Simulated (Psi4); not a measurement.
CH$_{8}$Si$_{2}$, charge +2, singlet, geometry from GFN2-xTB of the parent state (a state made from the parent by changing its charge); Psi4 with TPSS/6-31G**.

The Psi4 input:
```
memory 2 GB

molecule mol {
2 1
Si    1.469501    0.675243   -0.004315
C     0.249959   -0.773362   -0.140745
Si   -1.582865   -0.324499    0.068147
H     2.839701    0.182994   -0.185178
H     1.181014    1.668952   -1.040543
H     1.358676    1.297376    1.316715
H     0.513805   -1.524899    0.604684
H     0.384534   -1.254531   -1.110514
H    -1.982528    0.632796   -0.965442
H    -1.804865    0.261220    1.391816
H    -2.402995   -1.534148   -0.060719
}

set {
  basis 6-31g**
  reference rks
}

energy('tpss')
print_variables()
```

What the program printed (banner, timings and long lists left out):

```
   => Loading Basis Set <=

    Name: 6-31G**
    Role: ORBITAL
    Keyword: BASIS

         ---------------------------------------------------------
                                   SCF
               by Justin Turney, Rob Parrish, Andy Simmonett
                          and Daniel G. A. Smith
                              RKS Reference
         ---------------------------------------------------------

  ==> Geometry <==

    Molecular point group: c1
    Full point group: C1

    Geometry (in Angstrom), charge = 2, multiplicity = 1:

       Center              X                  Y                   Z               Mass
    ------------   -----------------  -----------------  -----------------  -----------------
         SI           1.470606587567     0.671822155270    -0.004937461712    27.976926534650
         C            0.251064587567    -0.776782844730    -0.141367461712    12.000000000000
         SI          -1.581759412433    -0.327919844730     0.067524538288    27.976926534650
         H            2.840806587567     0.179573155270    -0.185800461712     1.007825032230
         H            1.182119587567     1.665531155270    -1.041165461712     1.007825032230
         H            1.359781587567     1.293955155270     1.316092538288     1.007825032230
         H            0.514910587567    -1.528319844730     0.604061538288     1.007825032230
         H            0.385639587567    -1.257951844730    -1.111136461712     1.007825032230
         H           -1.981422412433     0.629375155270    -0.966064461712     1.007825032230
         H           -1.803759412433     0.257799155270     1.391193538288     1.007825032230
         H           -2.401889412433    -1.537568844730    -0.061341461712     1.007825032230

  Running in c1 symmetry.

  Rotational constants: A =      0.62054  B =      0.09460  C =      0.08837 [cm^-1]
  Rotational constants: A =  18603.18597  B =   2836.00099  C =   2649.15498 [MHz]
  Nuclear repulsion =  150.449941274593812

  Charge       = 2
  Multiplicity = 1
  Electrons    = 40
  Nalpha       = 20
  Nbeta        = 20

  ==> Algorithm <==

  SCF Algorithm Type is DF.
  DIIS enabled.
  MOM disabled.
  Fractional occupation disabled.
  Guess Type is SAD.
  Energy threshold   = 1.00e-06
  Density threshold  = 1.00e-06
  Integral threshold = 1.00e-12

  ==> Primary Basis <==

  Basis Set: 6-31G**
    Blend: 6-31G**
    Number of shells: 46
    Number of basis functions: 93
    Number of Cartesian functions: 93
    Spherical Harmonics?: false
    Max angular momentum: 2

  ==> DFT Potential <==

   => LibXC <=

    Version 7.1.2
    S. Lehtola, C. Steigemann, M. J. T. Oliveira, and M. A. L. Marques,  SoftwareX 7, 1–5 (2018) (10.1016/j.softx.2017.11.002)

   => Composite Functional: TPSS <=

    TPSS Meta-GGA XC Functional

    J. Tao, et al., Phys. Rev. Lett., 91, 146401, 2003

    Deriv               =              1
    GGA                 =           TRUE
    Meta                =           TRUE

    Exchange Hybrid     =          FALSE
    MP2 Hybrid          =          FALSE

   => Exchange Functionals <=

    1.0000   XC_MGGA_X_TPSS

   => Correlation Functionals <=

    1.0000   XC_MGGA_C_TPSS

   => LibXC Density Thresholds  <==

    XC_MGGA_C_TPSS:  1.00E-15
    XC_MGGA_X_TPSS:  1.00E-15

   => Molecular Quadrature <=

    Radial Scheme          =       TREUTLER
    Pruning Scheme         =           NONE
    Nuclear Scheme         =       TREUTLER

    Blocking Scheme        =         OCTREE
    BS radius alpha        =              1
    Pruning alpha          =              1
    Radial Points          =             75
    Spherical Points       =            302
    Total Points           =         236721
    Total Blocks           =           1789
    Max Points             =            256
    Max Functions          =             91
    Weights Tolerance      =       1.00E-15

   => Loading Basis Set <=

    Name: (6-31G** AUX)
    Role: JKFIT
    Keyword: DF_BASIS_SCF

  ==> Integral Setup <==

  SCF_SUBTYPE=INCORE selected. In-core MEM_DF algorithm will be used.
  Using in-core AOs.

  ==> MemDFJK: Density-Fitted J/K Matrices <==

    J tasked:                   Yes
    K tasked:                    No
    wK tasked:                   No
    Algorithm:                 Core
    Schwarz Cutoff:           1E-12
    Mask sparsity (%):       3.7461
    Fitting Condition:        1E-10

   => Auxiliary Basis Set <=

  Basis Set: (6-31G** AUX)
    Blend: CC-PVDZ-JKFIT
    Number of shells: 168
    Number of basis functions: 541
    Number of Cartesian functions: 541
    Spherical Harmonics?: false
    Max angular momentum: 3

  Minimum eigenvalue in the overlap matrix is 7.6557417976E-03.
  Reciprocal condition number of the overlap matrix is 1.1492341216E-03.
    Using symmetric orthogonalization.

  ==> Pre-Iterations <==

  SCF Guess: Superposition of Atomic Densities via on-the-fly atomic UHF (no occupation information).

   -------------------------
    Irrep   Nso     Nmo
   -------------------------
     A         93      93
   -------------------------
    Total      93      93
   -------------------------

  ==> Iterations <==

                           Total Energy        Delta E     RMS |[F,P]|

   @DF-RKS iter SAD:  -621.35173741820506   -6.21352e+02   0.00000e+00
   @DF-RKS iter   1:  -620.66103791093906    6.90700e-01   6.80986e-03 DIIS/ADIIS
   @DF-RKS iter   2:  -619.80521980826438    8.55818e-01   1.21796e-02 DIIS/ADIIS
   @DF-RKS iter   3:  -620.78737288283878   -9.82153e-01   3.10036e-03 DIIS/ADIIS
   @DF-RKS iter   4:  -620.79966221819018   -1.22893e-02   3.71315e-03 DIIS/ADIIS
   @DF-RKS iter   5:  -620.85658519028846   -5.69230e-02   2.28060e-03 DIIS/ADIIS
   @DF-RKS iter   6:  -620.78356262215777    7.30226e-02   3.03765e-03 DIIS/ADIIS
   @DF-RKS iter   7:  -620.69549005066222    8.80726e-02   3.70845e-03 DIIS/ADIIS
   @DF-RKS iter   8:  -620.86583973896541   -1.70350e-01   1.75980e-03 DIIS/ADIIS
[...]
   @DF-RKS iter  46:  -620.79334653917851    2.15770e-02   2.94398e-03 DIIS/ADIIS
   @DF-RKS iter  47:  -620.80076031968997   -7.41378e-03   2.72298e-03 DIIS/ADIIS
   @DF-RKS iter  48:  -620.81198978751502   -1.12295e-02   2.72306e-03 DIIS/ADIIS
   @DF-RKS iter  49:  -620.63343650483876    1.78553e-01   4.31296e-03 DIIS/ADIIS
   @DF-RKS iter  50:  -620.81699920575727   -1.83563e-01   2.67275e-03 DIIS/ADIIS
   @DF-RKS iter  51:  -620.81528548956396    1.71372e-03   2.67268e-03 DIIS/ADIIS
   @DF-RKS iter  52:  -620.63064980386048    1.84636e-01   4.13364e-03 DIIS/ADIIS
   @DF-RKS iter  53:  -620.75342636588107   -1.22777e-01   3.24271e-03 DIIS/ADIIS
   @DF-RKS iter  54:  -620.62049116055448    1.32935e-01   4.28914e-03 DIIS/ADIIS
   @DF-RKS iter  55:  -620.72151174536907   -1.01021e-01   3.84100e-03 DIIS/ADIIS
   @DF-RKS iter  56:  -620.77642227259480   -5.49105e-02   4.13384e-03 DIIS/ADIIS
   @DF-RKS iter  57:  -620.76153342588111    1.48888e-02   3.14419e-03 DIIS/ADIIS
   @DF-RKS iter  58:  -620.84771806894321   -8.61846e-02   2.19396e-03 DIIS/ADIIS
   @DF-RKS iter  59:  -620.77087536175952    7.68427e-02   3.03356e-03 DIIS/ADIIS
   @DF-RKS iter  60:  -620.68728622083881    8.35891e-02   3.71832e-03 DIIS/ADIIS
   @DF-RKS iter  61:  -620.82451130087713   -1.37225e-01   2.46820e-03 DIIS/ADIIS
   @DF-RKS iter  62:  -620.85838571941588   -3.38744e-02   1.89609e-03 DIIS/ADIIS
   @DF-RKS iter  63:  -620.54591940421994    3.12466e-01   4.52431e-03 DIIS/ADIIS
   @DF-RKS iter  64:  -620.69795772303053   -1.52038e-01   3.82102e-03 DIIS/ADIIS
   @DF-RKS iter  65:  -620.81909791182920   -1.21140e-01   2.66677e-03 DIIS/ADIIS
   @DF-RKS iter  66:  -620.87175698000135   -5.26591e-02   1.74402e-03 DIIS/ADIIS
   @DF-RKS iter  67:  -620.78290151401131    8.88555e-02   3.01308e-03 DIIS/ADIIS
   @DF-RKS iter  68:  -620.87076316558705   -8.78617e-02   1.63421e-03 DIIS/ADIIS
   @DF-RKS iter  69:  -620.85030547877045    2.04577e-02   2.04257e-03 DIIS/ADIIS
   @DF-RKS iter  70:  -620.84609990838908    4.20557e-03   2.08140e-03 DIIS/ADIIS
   @DF-RKS iter  71:  -620.86142802529514   -1.53281e-02   1.83118e-03 DIIS/ADIIS
   @DF-RKS iter  72:  -620.81159598130887    4.98320e-02   2.67446e-03 DIIS/ADIIS
   @DF-RKS iter  73:  -620.81343514715275   -1.83917e-03   2.64486e-03 DIIS/ADIIS
   @DF-RKS iter  74:  -620.58269522067985    2.30740e-01   4.30160e-03 DIIS/ADIIS
   @DF-RKS iter  75:  -620.80828252513970   -2.25587e-01   2.79944e-03 DIIS/ADIIS
   @DF-RKS iter  76:  -620.62029183475840    1.87991e-01   4.30708e-03 DIIS/ADIIS
   @DF-RKS iter  77:  -620.76141718288841   -1.41125e-01   3.46598e-03 DIIS/ADIIS
   @DF-RKS iter  78:  -620.80163196136459   -4.02148e-02   2.93407e-03 DIIS/ADIIS
   @DF-RKS iter  79:  -620.77263941650608    2.89925e-02   3.24809e-03 DIIS/ADIIS
   @DF-RKS iter  80:  -620.82654856207137   -5.39091e-02   2.53415e-03 DIIS/ADIIS
   @DF-RKS iter  81:  -620.85282830603887   -2.62797e-02   2.14666e-03 DIIS/ADIIS
   @DF-RKS iter  82:  -620.72674843026641    1.26080e-01   3.34974e-03 DIIS/ADIIS
   @DF-RKS iter  83:  -620.86355002085475   -1.36802e-01   2.13474e-03 DIIS/ADIIS
   @DF-RKS iter  84:  -620.55086277127521    3.12687e-01   4.45570e-03 DIIS/ADIIS
   @DF-RKS iter  85:  -620.84383660494393   -2.92974e-01   2.19310e-03 DIIS/ADIIS
   @DF-RKS iter  86:  -620.53232600169542    3.11511e-01   4.54991e-03 DIIS/ADIIS
   @DF-RKS iter  87:  -620.57009539317153   -3.77694e-02   4.10754e-03 DIIS/ADIIS
   @DF-RKS iter  88:  -620.69491668519640   -1.24821e-01   3.85112e-03 DIIS/ADIIS
   @DF-RKS iter  89:  -620.78258666961881   -8.76700e-02   3.13916e-03 DIIS/ADIIS
   @DF-RKS iter  90:  -620.84342290956693   -6.08362e-02   2.10037e-03 DIIS/ADIIS
   @DF-RKS iter  91:  -620.72076275656457    1.22660e-01   3.61144e-03 DIIS/ADIIS
   @DF-RKS iter  92:  -620.87414714568354   -1.53384e-01   1.73065e-03 DIIS/ADIIS
   @DF-RKS iter  93:  -620.82708609599820    4.70610e-02   2.34786e-03 DIIS/ADIIS
   @DF-RKS iter  94:  -620.84253006720314   -1.54440e-02   2.42497e-03 DIIS/ADIIS
   @DF-RKS iter  95:  -620.72549140231092    1.17039e-01   3.42305e-03 DIIS/ADIIS
   @DF-RKS iter  96:  -620.86728157873893   -1.41790e-01   1.84396e-03 DIIS/ADIIS
   @DF-RKS iter  97:  -620.82693471986943    4.03469e-02   2.34331e-03 DIIS/ADIIS
   @DF-RKS iter  98:  -620.60923259976289    2.17702e-01   3.92216e-03 DIIS/ADIIS
   @DF-RKS iter  99:  -620.85833780455914   -2.49105e-01   1.91088e-03 DIIS/ADIIS
   @DF-RKS iter 100:  -620.81689273443817    4.14451e-02   2.50861e-03 DIIS/ADIIS

PsiException: Could not converge SCF iterations in 100 iterations.

  Failed to converge.

Traceback (most recent call last):
  File "psi4", line 375, in <module>
  File "<string>", line 32, in <module>
  File "site-packages/psi4/driver/driver.py", line 533, in energy
  File "site-packages/psi4/driver/procrouting/proc.py", line 2760, in run_scf
  File "site-packages/psi4/driver/procrouting/proc.py", line 2047, in scf_helper
  File "site-packages/psi4/driver/procrouting/scf_proc/scf_iterator.py", line 93, in scf_compute_energy
  File "site-packages/psi4/driver/procrouting/scf_proc/scf_iterator.py", line 86, in scf_compute_energy
  File "site-packages/psi4/driver/procrouting/scf_proc/scf_iterator.py", line 609, in scf_iterate

psi4.driver.p4util.exceptions.SCFConvergenceError: Could not converge SCF iterations in 100 iterations.

Printing out the relevant lines from the Psithon --> Python processed input file:
    H    -2.402995   -1.534148   -0.060719
    ""","mol")
    core.IO.set_default_namespace("mol")
    core.set_global_option("BASIS", "6-31g**")
    core.set_global_option("REFERENCE", "rks")
--> energy('tpss')
    print_variables()

!-------------------------------------------------------!
!                                                       !
!  Could not converge SCF iterations in 100 iterations. !
!                                                       !
!-------------------------------------------------------!
```

Convergence was not reached.
